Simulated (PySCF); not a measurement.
## Heteronuclear NMR

Atoms are numbered as in `[CH3:1]/[N:2]=[CH:3]\[C:4](=[C:5]=[O:6])[CH2:7][SiH2:8][O:9][CH3:10]` (H(Xn): hydrogen on atom n).

PySCF 2.14 calculation with structure optimised with GFN2-xTB and NMR shieldings at PBE0/pcSseg-1/GIAO; one computed conformer, relativity neglected, no solvent model, fast rotation and ring inversion assumed for equivalent nuclei.

**Question.** Where does 29Si resonate?

**Answer.** 
| atoms | environment | σ (ppm) | δ (ppm) |
| --- | --- | --- | --- |
| Si8 | silicon bonded to C, O, 2 H | 365.9 | -20.8 |

Shieldings were converted by a linear fit to measured shifts: 29Si: δ = 279.94 − 0.822σ (rms 8.9 ppm, 72 shifts, 25.8 ppm with the 6 outliers that the fit left out vs TMS, solution or neat liquid). A few per cent of atoms miss by over 2 rms, more outside the fitted compound classes.

On a 500 MHz spectrometer 29Si resonates near 99.3 MHz, so 1 ppm is 99.3 Hz.

**Question.** Where does 15N resonate?

**Answer.** 
| atoms | environment | σ (ppm) | δ (ppm) |
| --- | --- | --- | --- |
| N2 | imine nitrogen | -100.0 | -56.0 |

Shieldings were converted by a linear fit to measured shifts: 15N: δ = -148.07 − 0.921σ (rms 6.3 ppm, 71 shifts vs CH3NO2, solution or neat liquid). A few per cent of atoms miss by over 2 rms, more outside the fitted compound classes.

On a 500 MHz spectrometer 15N resonates near 50.7 MHz, so 1 ppm is 50.7 Hz.

**Question.** Where does 17O resonate?

**Answer.** 
```json
{"atoms": "O6", "environment": "carbonyl oxygen", "σ (ppm)": "-62.6", "δ (ppm)": "323.7"}
{"atoms": "O9", "environment": "oxygen bonded to C, Si", "σ (ppm)": "340.7", "δ (ppm)": "-43.6"}
```

Shieldings were converted by a linear fit to measured shifts: 17O: δ = 266.70 − 0.911σ (rms 10.7 ppm, 155 shifts, 12.2 ppm with the 3 outliers that the fit left out vs liquid water, solution or neat liquid). A few per cent of atoms miss by over 2 rms, more outside the fitted compound classes.

On a 600 MHz spectrometer 17O resonates near 81.3 MHz, so 1 ppm is 81.3 Hz.

Timing: the PBE0/pcSseg-1 NMR shielding run behind this (21 atoms in its input) took 2 min on one thread of Arm Neoverse N1, with a peak memory of 1.1 GiB. The host was shared with other jobs.
